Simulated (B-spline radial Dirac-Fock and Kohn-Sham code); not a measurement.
# Relativistic shifts of the levels of No

System: the free nobelium atom in the configuration 1s2 2s2 2p6 3s2 3p6 3d10 4s2 4p6 4d10 4f14 5s2 5p6 5d10 5f14 6s2 6p6 7s2.

Both columns are ΔSCF binding energies of the configuration average from an atomic code on a B-spline grid: non-relativistic Hartree-Fock with a point nucleus, and Dirac-Fock with a finite nucleus and the Coulomb interaction alone, averaged over the two j levels with weights 2j+1.

| shell | Hartree-Fock (eV) | Dirac-Fock (eV) | shift (eV) | shift (%) |
| --- | --- | --- | --- | --- |
| 1s | 125127.4 | 150269.4 | +25141.98 | +20.09 |
| 2s | 22302.7 | 29392.2 | +7089.47 | +31.79 |
| 2p | 21625.3 | 24098.2 | +2472.82 | +11.43 |
| 3s | 5864.5 | 7722.4 | +1857.85 | +31.68 |
| 3p | 5526.6 | 6247.5 | +720.87 | +13.04 |
| 3d | 4901.7 | 4873.2 | -28.44 | -0.58 |
| 4s | 1585.7 | 2115.9 | +530.19 | +33.43 |
| 4p | 1422.7 | 1623.2 | +200.52 | +14.09 |
| 4d | 1119.4 | 1109.8 | -9.59 | -0.86 |
| 4f | 694.2 | 637.7 | -56.55 | -8.15 |
| 5s | 359.9 | 500.1 | +140.26 | +38.98 |
| 5p | 291.1 | 338.3 | +47.19 | +16.21 |
| 5d | 168.5 | 161.4 | -7.12 | -4.22 |
| 5f | 20.76 | 8.74 | -12.02 | -57.88 |
| 6s | 49.19 | 72.77 | +23.58 | +47.94 |
| 6p | 28.17 | 32.38 | +4.20 | +14.92 |
| 7s | 4.47 | 5.48 | +1.01 | +22.57 |

Relativity binds 1s, 2s, 2p, 3s, 3p, 4s, 4p, 5s, 5p, 6s, 6p, 7s more strongly, among those listed most of all 6s in relative terms, and 3d, 4d, 4f, 5d, 5f more weakly, because the contracted s and p shells screen the nucleus better.

Values without a named source are computed, but for edge energies of neutral atoms, which are taken from tables.
